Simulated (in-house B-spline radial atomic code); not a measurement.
Ionisation energies with and without relativity, with size and susceptibility from the Dirac run. Dirac energy differences include first-order Breit, QED and recoil terms. NIST's values go from ground level to ground level; the uncertainty of those that are theory runs from under 0.1 % in few-electron ions to several per cent in heavy many-electron ones. Computed with a radial B-spline atomic code at the basis-set limit: non-relativistic Hartree-Fock and Dirac-Hartree-Fock, averages of the configuration (point nuclei without relativity, finite nuclei with it).

For ions that NIST doesn't list, the configuration is carried over from the isoelectronic series.

| ion | configuration | configuration after | ionisation non-relativistic (eV) | ionisation Dirac Breit and QED (eV) | tabulated value (eV) | radius at density 0.001 (bohr) | diamagnetic susceptibility (10⁻⁶ cm³/mol) |
| --- | --- | --- | --- | --- | --- | --- | --- |
| N3+ | [He] 2s2 | [He] 2s1 | 74.98 | 75.02 | 77.4735 | 2.421 | -2.4047 |
| Ar3+ | [Ne] 3s2 3p3 | [Ne] 3s2 3p2 | 56.53 | 56.53 | 59.58 | 2.979 | -9.6308 |
| Kr3+ | [Ar] 3d10 4s2 4p3 | [Ar] 3d10 4s2 4p2 | 48.76 | 48.87 | 50.85 | 3.273 | -16.771 |
| Es3+ | [Rn] 5f10 | [Rn] 5f9 | 48.06 | 38.55 | 38.8 | 3.332 | -38.337 |
| Ds3+ | [Rn] 5f14 6d5 7s2 | [Rn] 5f14 6d5 7s1 | - | 39.29 | - | 3.793 | -45.719 |
| Rg3+ | [Rn] 5f14 6d6 7s2 | [Rn] 5f14 6d5 7s2 | - | 45.80 | - | 3.735 | -45.698 |

Time and hardware: 22 timed runs behind this took 0.02 to 2.4 s of wall time each (median 0.36 s), on one thread (processor not recorded).
